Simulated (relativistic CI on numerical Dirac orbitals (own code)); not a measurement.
Calculated levels, Th XXXI

These numbers are calculated, not measured: Dirac-Coulomb-Breit CI, KLI orbitals optimised for each configuration, model QED (radiative potential, 1s self-energy scaled to tabulated hydrogen-like ionisation energies), unscaled Slater integrals (own radial code, finite nucleus).

Configuration list (outside the closed core [Kr]): 4d10 4f14, 4d10 4f13 5s, 4d10 4f12 5s2, 4d10 4f13 5p, 4d10 4f12 5s 5p, 4d10 4f12 5p2, 4d10 4f13 5d, 4d10 4f12 5s 5d, 4d9 4f13 5s2, 4d10 4f12 5p 5d, 4d9 4f14 5s, 4d10 4f13 5f, 4d9 4f13 5s 5p, 4d10 4f13 6s, 4d10 4f12 5d2, 4d9 4f14 5p. Levels of other configurations are missing.

| No. | Configuration | Term | J | E (cm⁻¹) | % | Next component (%) | Landé g | Lifetime (s) |
| --- | --- | --- | --- | --- | --- | --- | --- | --- |
| 1 | 4d10 4f14 | 1S | 0 | 0 | 100 |  |  |  |
| 2 | 4d10 4f13 5s | 3F° | 4 | 1061205 | 100 |  | 1.246 |  |
| 3 | 4d10 4f13 5s | 3F° | 3 | 1067952 | 51 | 49 1F° | 1.038 |  |
| 4 | 4d10 4f13 5s | 3F° | 2 | 1140523 | 100 |  | 0.661 | 1.43e-04 |
| 5 | 4d10 4f13 5s | 1F° | 3 | 1146610 | 51 | 49 3F° | 1.036 | 1.22e-04 |
| 6 | 4d10 4f13 5p | 3D | 3 | 1583076 | 58 | 27 3F | 1.209 | 2.69e-11 |
| 7 | 4d10 4f13 5p | 3G | 4 | 1588911 | 43 | 34 1G | 1.075 | 2.61e-11 |
| 8 | 4d10 4f13 5p | 3G | 3 | 1664312 | 76 | 17 1F | 0.815 | 2.63e-11 |
| 9 | 4d10 4f13 5p | 3F | 2 | 1673415 | 42 | 33 1D | 0.897 | 2.55e-11 |
| 10 | 4d10 4f13 5p | 3G | 5 | 2100397 | 100 |  | 1.196 | 3.25e-12 |
| 11 | 4d10 4f13 5p | 1D | 2 | 2101979 | 51 | 48 3D | 1.070 | 3.40e-12 |
| 12 | 4d10 4f13 5p | 1F | 3 | 2113411 | 43 | 38 3D | 1.133 | 3.22e-12 |
| 13 | 4d10 4f13 5p | 3F | 4 | 2125047 | 72 | 25 1G | 1.177 | 3.08e-12 |
| 14 | 4d10 4f13 5p | 3D | 1 | 2166758 | 100 |  | 0.492 | 3.45e-12 |
| 15 | 4d10 4f12 5s2 | 3H | 6 | 2185077 | 95 | 4 1I | 1.156 |  |
| 16 | 4d10 4f13 5p | 3G | 4 | 2185239 | 53 | 42 1G | 1.035 | 3.24e-12 |
| 17 | 4d10 4f13 5p | 3F | 2 | 2193769 | 57 | 27 3D | 0.850 | 3.17e-12 |
| 18 | 4d10 4f12 5s2 | 3F | 4 | 2198568 | 60 | 35 1G | 1.138 | 2.05e-07 |
| 19 | 4d10 4f13 5p | 3F | 3 | 2202616 | 49 | 27 1F | 0.992 | 3.09e-12 |
| 20 | 4d10 4f12 5s2 | 1D | 2 | 2240268 | 51 | 30 3F | 0.991 | 6.29e-07 |
| 21 | 4d10 4f12 5s2 | 3H | 5 | 2260392 | 99 |  | 1.028 | 5.51e-05 |
| 22 | 4d10 4f12 5s2 | 3F | 4 | 2275084 | 35 | 33 1G | 1.020 | 1.31e-06 |
| 23 | 4d10 4f12 5s2 | 3F | 3 | 2279019 | 99 |  | 1.079 | 1.32e-06 |
| 24 | 4d10 4f12 5s2 | 3P | 0 | 2308003 | 73 | 27 1S |  |  |
| 25 | 4d10 4f12 5s2 | 3P | 2 | 2317597 | 56 | 43 3F | 1.136 | 2.74e-06 |
| 26 | 4d10 4f12 5s2 | 1I | 6 | 2329973 | 95 | 4 3H | 1.002 | 2.33e-04 |
| 27 | 4d10 4f12 5s2 | 3P | 1 | 2345004 | 99 |  | 1.496 |  |
| 28 | 4d10 4f12 5s2 | 3H | 4 | 2347629 | 64 | 31 1G | 0.878 | 3.02e-06 |
| 29 | 4d10 4f12 5s2 | 1D | 2 | 2389807 | 48 | 27 3F | 1.026 | 9.83e-07 |
| 30 | 4d10 4f12 5s2 | 1S | 0 | 2489160 | 73 | 27 3P |  |  |

Energies count from the lowest computed level; ° marks odd parity; lifetimes are radiative, by E1, M1, E2, M2 decay to levels of this space only; some are left blank where a channel outside the calculation adds to the decay or the decay crosses a small, uncertain gap.

The mean weight of the leading LS term, summed over parents, in these 30 levels is 70 %, and that of the leading jj configuration (from the same eigenvectors) 97 %, so jj coupling describes them better and the LS labels are nominal.

At this charge energies of transitions that change n are usually good to better than 1 %, and those within a shell (Δn = 0) to a few per cent.

LS names give the leading component of a level, which can be under half, so a name can repeat, a term be missing and a line seem to break the LS rules.

Run time: the run behind this took 2 s on one thread (processor not recorded).
